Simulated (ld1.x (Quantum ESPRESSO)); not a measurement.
# Cu: TM pseudisation with PBE, scalar-relativistic reference atom.

```json
{
 "Element": "copper",
 "Generator": "ld1.x (Quantum ESPRESSO) 7.5",
 "Type": "norm-conserving Troullier–Martins (Kleinman–Bylander form)",
 "Functional": "PBE",
 "Relativity": "scalar-relativistic",
 "Frozen core": "[Ne] 3s2",
 "Valence charge": "17",
 "Reference configuration": "3p6 3d10 4s0.5 4p0 (charge +0.5)",
 "Partial waves": "4s (bound): rc 1.70 bohr; 3p (bound): rc 0.75 bohr; 3d (bound): rc 0.75 bohr",
 "Local potential": "all-electron potential smoothed inside 0.60 bohr (lloc = -2)",
 "Core correction": "none"
}
```

All-electron outer shells of the reference configuration (PBE, scalar-relativistic, ld1.x):

| shell | level (eV) | outermost node (bohr) | outermost maximum (bohr) |
| --- | --- | --- | --- |
| 3s | -118.78 | 0.29 | 0.61 |
| 3p | -76.24 | 0.26 | 0.62 |
| 3d | -9.13 | – | 0.60 |
| 4s | -8.10 | 0.89 | 2.19 |
| 4p | -3.42 | 0.97 | 3.10 |

Problem. Does the generator finish with these settings?

Solution. Yes, a potential is produced and its reference levels are reproduced.

Problem. Estimate the cutoffs (Ry, on a coarse ladder) from which the occupation-weighted sum of valence levels, in a spherical-Bessel basis at the reference potential, stays within 10 and 1 mRy of its value at 400 Ry.

Solution. over 300 Ry and over 300 Ry.

Problem. Does the potential have ghost states?

Solution. Ghost state, extra bound levels that the all-electron valence spectrum of the same l lacks: s at -260.4 eV. A true bound ghost makes a file unfit for plane-wave use.

Problem. Which valence shell sets the plane-wave cutoff?

Solution. 3d: its level needs over 300 Ry to come within 1 mRy, against 200 Ry for 3p.

Problem. Tests: 3p6 3d10 4s1 4p0; 3p6 3d10 4s0 4p0; 3p6 3d9 4s0 4p0; 3p6 3d8 4s0 4p0; 3p6 3d9 4s1 4p1; 3p5 3d10 4s1 4p0; 3p6 3d9 4s1 4p0. Which has the largest error in its energy relative to the reference configuration, and how large is it?

Solution. 3p5 3d10 4s1 4p0, with -24 meV (all-electron minus pseudo) on +76.37 eV.

Time and hardware: the calculation behind this took 3.1 s on one thread (processor not recorded).
